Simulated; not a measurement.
A set of 12 reactions (atomization), with CCSD(T)/CBS values in kJ/mol:

```csv
reaction,ΔE
`[F+]1[AlH2-][F+][AlH2-]1` → 2 Al• + 2 F• + 4 H•,2607.3
`[CH3][InH-]([CH3])[OH2+]` → 2 C• + 9 H• + In• + O•,4281.5
`N[SiH]1C=CN1` → 2 C• + 6 H• + 2 N• + Si•,4250.1
`C=NC(N)(F)F` → 2 C• + 2 F• + 4 H• + 2 N•,3919.0
`O=COC[SiH3]` → 2 C• + 6 H• + 2 O• + Si•,4147.4
`[NH2][Al]([F])[F]` → Al• + 2 F• + 2 H• + N•,2371.9
`CCN[SiH2]Cl` → 2 C• + Cl• + 8 H• + N• + Si•,4691.6
`SC[CH2][SnH3]` → 2 C• + 8 H• + S• + Sn•,3828.3
`NCC(=O)[SeH]` → 2 C• + 5 H• + N• + O• + Se•,3740.0
`C=[N][GeH]1[CH2][O]1` → 2 C• + Ge• + 5 H• + N• + O•,3649.2
`OB[O][SnH3]` → B• + 5 H• + 2 O• + Sn•,3116.6
`CB1CN1` → B• + 2 C• + 6 H• + N•,3880.2
```

Gas-phase electronic energies from the program, PBE0-D4/def2-TZVP geometries. CCSD(T)/CBS adds triple-zeta CCSD(T) − MP2 to the extrapolated MP2 energy (def2 sets, frozen cores). This one scheme is used for every species, atoms too. Functionals use def2-TZVPP. B3LYP here is the variant with VWN-RPA as its local correlation; programs differ in this. No spin–orbit coupling; open shells (•) take unrestricted orbitals. Spin–orbit coupling would lower the free atoms: a little for Al, B, C, Cl, F, O, S, Si; clearly for Ge, Se; strongly for In, Sn. Elements past krypton have def2 core potentials. For Ge, In, Se, Sn outer-core shells are correlated without core-valence functions, so the limit isn't a true one: a few kJ/mol of doubt a bond, and 10 to 20 or more in all where bonds break to atoms. Scalar relativity is left out up to krypton. One conformer a species, not always the lowest.

Problem. Give the mean, mean absolute and largest difference (level minus CCSD(T)/CBS, kJ/mol) for: PBE-D4, B3LYP-D4, ωB97X-V, ωB97M-V, B3LYP, HF/def2-TZVPP, MP2/def2-TZVPP, SCS-MP2/def2-TZVPP, HF/def2-QZVPP, MP2/def2-QZVPP, SCS-MP2/def2-QZVPP, HF/CBS(def2), MP2/CBS(def2), CCSD/CBS(def2). (Estimate.)

Solution. Computed: 
```csv
level,mean,mean absolute,largest
PBE-D4,66.5,80.7,184.6
B3LYP-D4,-9.5,23.1,-53.1
ωB97X-V,7.4,18.2,31.8
ωB97M-V,5.2,18.7,42.6
B3LYP,-40.1,42.9,-77.1
HF/def2-TZVPP,-1081.2,1081.2,-1339.9
MP2/def2-TZVPP,-44.1,45.2,-104.5
SCS-MP2/def2-TZVPP,-57.9,57.9,-92.7
HF/def2-QZVPP,-1074.1,1074.1,-1333.5
MP2/def2-QZVPP,17.5,32.4,63.7
SCS-MP2/def2-QZVPP,11.8,20.9,34.9
HF/CBS(def2),-1073.0,1073.0,-1332.6
MP2/CBS(def2),59.0,61.3,114.9
CCSD/CBS(def2),-59.4,59.4,-84.9
```

The largest T1 diagnostic in the set is 0.018, for Al• (customary mark 0.045).

CCSD(T)/CBS is a level of theory with its own doubt, and the functionals carry their triple-zeta basis error, so these figures describe this set and don't rank the functionals.

Wall times of runs on species here (6 to 13 atoms): PBE-D4/def2-TZVPP single point (12 runs), 1 to 3.5 s each; B3LYP-D4/def2-TZVPP single point (12 runs), 1.5 to 7 s each; B97M-V/def2-TZVPP single point (6 runs), 3 to 11 s each; wB97M-V/def2-TZVPP single point (12 runs), 3.4 to 17 s each; PBE0-D4/def2-TZVP relaxation (12 runs), 7.5 to 41 s each; PBE0-D4/def2-TZVP vibrational analysis (6 runs), 30 s to 3 min each. They ran on 2 to 4 threads of various AMD EPYC, Arm Neoverse and Intel Xeon processors (where recorded). Some hosts were shared, so the times are rough. The program was a development build.
